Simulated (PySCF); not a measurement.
## [Ru(NCH)(NH3)5]3+: what the settings change

[Ru(NCH)(NH3)5]3+ holds Ru(III), d5, at total charge +3. The structure is a PBE0-D3(BJ)/def2-SVP, IEF-PCM water geometry optimised for multiplicity 2; coordination octahedral, point group C1, metal–donor distances 2.02–2.10 Å.

The d shell alone is too small an active space for [Ru(NCH)(NH3)5]3+ (an active orbital has only 0.60 squared overlap with the free ion's shell): its levels, fitted parameters, g values and moments show what this model gives and aren't sound predictions.

```
24

Ru    0.000    0.000    0.000
N     0.008   -0.027    2.015
C     0.018   -0.050    3.164
H     0.027   -0.072    4.251
N     0.024    0.025   -2.075
H    -0.906   -0.034   -2.502
H     0.473    0.859   -2.463
H     0.546   -0.771   -2.457
N     2.098    0.017    0.002
H     2.508    0.953    0.036
H     2.480   -0.486    0.809
H     2.503   -0.441   -0.819
N    -2.099   -0.012    0.018
H    -2.513   -0.947   -0.011
H    -2.468    0.435    0.862
H    -2.514    0.504   -0.763
N     0.009    2.100   -0.020
H    -0.004    2.487    0.928
H     0.829    2.506   -0.478
H    -0.807    2.500   -0.493
N    -0.021   -2.103    0.033
H    -0.038   -2.533   -0.896
H     0.800   -2.496    0.502
H    -0.831   -2.482    0.530
```

Method (PySCF 2.14, density fitting): CASSCF(5,5) with orbitals averaged over all microstates of the shell, strongly contracted NEVPT2 on the averaged canonical orbitals; basis x2c-TZVPall on the metal, x2c-SVPall elsewhere; spin-free X2C; IEF-PCM water; spin-orbit coupling by state interaction with the mean-field operator over all roots.

Base run: NEVPT2 ground state 2T2g-like, next 2T2g-like at 561, then 2T2g-like at 925 cm⁻¹, 10Dq(CASSCF) 34722, B(CASSCF) 718, ζ 1026 cm⁻¹, μeff(300 K) 2.22 μB.

(1) What happens with the basis x2c-TZVPall on all atoms?

NEVPT2 lifts 2T1g-like from 29008 to 34980 cm⁻¹; on the d shell alone it tends to overshoot states that fill the eg-type orbitals. NEVPT2 on the d shell alone tends to put d–d bands too high for such charged or covalently bound ions.

Answers

(1) NEVPT2 ground state 2T2g-like, next 2T2g-like at 593, then 2T2g-like at 941 cm⁻¹, 10Dq(CASSCF) 34268, B(CASSCF) 718, ζ 1025 cm⁻¹, μeff(300 K) 2.22 μB. It took 180 s against 79 s on a shared host of the same kind.

Hardware for the timed runs behind this: one thread of Arm Neoverse N1. The machines were shared with other jobs.
